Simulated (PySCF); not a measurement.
Bonds: Mo1-C2, Mo1-C8, Mo1-C10, Mo1-C12, Mo1-C14, Mo1-C16, C2-N3, N3-C4, C8-O9, C10-O11, C12-O13, C14-O15, C16-O17. C4 carries H5, H6, H7.

Geometry: PBE0-D3(BJ)/def2-SVP; GIAO absolute shieldings from PySCF, gas phase, scalar relativity only through the core potential, averaged over equivalent atoms.

At PBE0/pcSseg-1 (def2-TZVP on Mo) (276 basis functions):
```
          atoms  σ (ppm)
             C8    -33.9
C10/C12/C14/C16    -32.9
             C2     10.0
             C4    157.3
             N3     83.4
       H5/H6/H7    27.94
             O9    -87.9
O11/O13/O15/O17    -85.9
```

Question: Estimate the result of repeating the calculation with wB97X-D/pcSseg-1 (def2-TZVP on Mo).

Answer: 
| atoms | σ at wB97X-D/pcSseg-1 (def2-TZVP on Mo) | change |
| --- | --- | --- |
| C8 | -36.3 | -2.4 |
| C10/C12/C14/C16 | -35.2 | -2.3 |
| C2 | 7.6 | -2.4 |
| C4 | 156.8 | -0.5 |
| N3 | 79.9 | -3.5 |
| H5/H6/H7 | 28.12 | +0.18 |
| O9 | -89.9 | -2.0 |
| O11/O13/O15/O17 | -88.2 | -2.3 |

The largest change is at N3 (nitrogen bonded to 2 C). Cost: 276 basis functions. The order of the carbon signals is the same at both levels.

Mo is described by an effective core potential, so it has no shielding of its own here; spin–orbit effects on the atoms bonded to it, which can be large, are absent, and the values of these neighbours are rough.

Wall time of the runs with 17 atoms in the input: wB97X-D/pcSseg-1 Mo:def2-TZVP NMR shielding, 51 s; PBE0/pcSseg-1 Mo:def2-TZVP NMR shielding, 56 s. They ran on 2 threads of Intel Xeon 6975P-C. Each time covers all that its run computed. The hosts were shared, so the times are rough.
